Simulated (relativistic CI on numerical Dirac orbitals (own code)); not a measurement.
**What each ingredient does to the levels of Cn LVI**

Base calculation: Dirac-Coulomb-Breit CI, orbitals from a KLI potential per configuration, QED by a radiative potential, unscaled Slater integrals.

Configuration list (outside the closed core [Ar] 3d10): 4s²4p⁶4d¹⁰4f¹¹, 4s²4p⁶4d⁹4f¹², 4s²4p⁶4d⁸4f¹³, 4s²4p⁶4d¹⁰4f¹⁰5s, 4s²4p⁶4d¹⁰4f⁹5s², 4s²4p⁵4d¹⁰4f¹², 4s²4p⁶4d¹⁰4f¹⁰5p, 4s²4p⁶4d¹⁰4f⁹5s5p, 4s²4p⁶4d⁹4f¹¹5s, 4s²4p⁶4d¹⁰4f¹⁰5d, 4s²4p⁴4d¹⁰4f¹³, 4s²4p⁶4d⁹4f¹⁰5s², 4s4p⁶4d¹⁰4f¹², 4s²4p⁶4d¹⁰4f⁹5p², 4s²4p⁵4d⁹4f¹³, 4s²4p⁶4d¹⁰4f¹⁰6s, 4p⁶4d¹⁰4f¹³, 4s4p⁶4d⁹4f¹³, 4s4p⁵4d¹⁰4f¹³, 4s4p⁶4d¹⁰4f¹¹5s, 4p⁶4d¹⁰4f¹²5s, 4p⁶4d¹⁰4f¹²5p, 4p⁶4d¹⁰4f¹¹5s². Levels of other configurations are missing.

Variants: (1) only the first configuration. Shifts of the energy above 4s²4p⁶4d¹⁰4f¹¹ ⁴I°15/2, in cm⁻¹, for the lowest level and the first level of each name with at least 55 % of one term (blank where a level changes its place among those of its configuration and J or its character, or is not in the variant):

| Level | Base | Δ(1) |
| --- | --- | --- |
| 4s²4p⁶4d¹⁰4f¹¹ ⁴I°15/2 | 0 | 0 |
| 4s²4p⁶4d¹⁰4f¹¹ ²D°5/2 | 142917 | +6670 |
| 4s²4p⁶4d¹⁰4f¹¹ ⁴I°13/2 | 298808 | -169 |
| 4s²4p⁶4d¹⁰4f¹¹ ⁴F°7/2 | 362004 | +2893 |
| 4s²4p⁶4d¹⁰4f¹¹ ⁴G°9/2 | 393247 | +3032 |
| 4s²4p⁶4d¹⁰4f¹¹ ²P°1/2 | 414930 | +7091 |
| 4s²4p⁶4d¹⁰4f¹¹ ²I°13/2 | 421449 | +1865 |
| 4s²4p⁶4d¹⁰4f¹¹ ²L°17/2 | 437508 | -962 |
| 4s²4p⁶4d¹⁰4f¹¹ ⁴D°7/2 | 448543 | +4610 |
| 4s²4p⁶4d¹⁰4f¹¹ ²G°7/2 | 545145 | +5246 |
| 4s²4p⁶4d¹⁰4f¹¹ ⁴I°11/2 | 623084 | +644 |
| 4s²4p⁶4d¹⁰4f¹¹ ²K°13/2 | 700470 | +866 |
| 4s²4p⁶4d¹⁰4f¹¹ ²L°15/2 | 735400 | -670 |
| 4s²4p⁶4d¹⁰4f¹¹ ⁴D°1/2 | 754945 | +5505 |

At this charge energies of transitions that change n are usually good to better than 1 %, and those within a shell (Δn = 0) to a few per cent.

Ionisation energy from the two ground configurations alone: base 3311.8 eV.

LS names give the leading component of a level, which can be under half, so a name can repeat, a term be missing and a line seem to break the LS rules.

Run times: of two timed runs behind this, the shorter needed 0.13 s of wall time and the longer 20 s, on one thread (processor not recorded).
